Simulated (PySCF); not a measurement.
## Calculated NMR parameters of COc1cc(C)[pH]c1C

- Formula: C7H11OP
- SMILES: COc1cc(C)[pH]c1C
- Point group of the computed structure: C1
- Carbon signals: 7
- Proton signals: 5

Numbering as in the mapped SMILES `[CH3:1][O:2][c:3]1[cH:4][c:5]([CH3:6])[pH:7][c:8]1[CH3:9]`; H(Xn) means a hydrogen on atom n.

Method: structure optimised with GFN2-xTB, shieldings: GIAO PBE0/pcSseg-1, in PySCF 2.14 (one computed conformer, rapidly exchanging positions averaged, gas phase, relativity neglected).

References, each an isolated molecule treated in the same way: TMS for 1H (31.72 ppm) and 13C (186.93 ppm); H3PO4 for 31P (318.38 ppm); H2O for 17O (336.08 ppm).

```tsv
carbon	δC, type	δH (multiplicity)	HMBC from (2–3 bonds)	span of the C tensor (ppm)
C1	58.2, CH3	3.99 (s)	–	76
C3	165.4, C	–	H(C4), H(P7), H(C1), H(C9)	139
C4	132.0, CH	6.76 (m)	H(P7), H(C6)	178
C5	154.7, C	–	H(C4), H(P7), H(C6)	231
C6	21.4, CH3	2.37 (m)	H(C4), H(P7)	37
C8	119.0, C	–	H(C4), H(P7), H(C9)	148
C9	13.8, CH3	2.14 (m)	H(P7)	32
```

Other nuclei:
```csv
atoms,nucleus,environment,δ (ppm),σ (ppm)
H(P7),1H,hydrogen on a ring phosphorus,4.69,27.03
P7,31P,ring phosphorus,-70.0,388.4
O2,17O,ether oxygen,98.4,237.7
```

- δC 165.4, 154.7, 119.0: unsaturated ring carbon.
- δC 132.0: unsaturated ring CH.
- δC 58.2: methyl carbon bonded to O; the inductive effect lowers its shielding.
- δC 21.4, 13.8: methyl carbon on an unsaturated ring; a saturated carbon with 1 carbon neighbour and no heteroatom attached.
- δH 3.99: hydrogen on a methyl carbon bonded to O; its carbon carries O, an electronegative neighbour.

Splittings by 31P in the carbon and heteronuclear signals aren't shown, as no couplings were computed. Shifts are as computed. Against solution values, carbons near 30 ppm lie about +3 ppm off and those near 130 ppm about +5 ppm. Of 1211 compounds with measured shifts, 218 miss one by over three times the rms of a fit or turn the order of signals round; such compounds aren't used in these exercises. Experimental scales use liquid or dissolved standards, which lie at an offset from isolated H2O (liquid H2O: subtract about 36 ppm) and H3PO4. Multiplicities follow the n + 1 count of equivalent neighbours, as no J values were calculated; m marks all less simple cases, F and P coupling included.

Run time: the PBE0/pcSseg-1 NMR shielding run behind this (20 atoms in its input) took 2 min of wall time on one thread (processor not recorded).
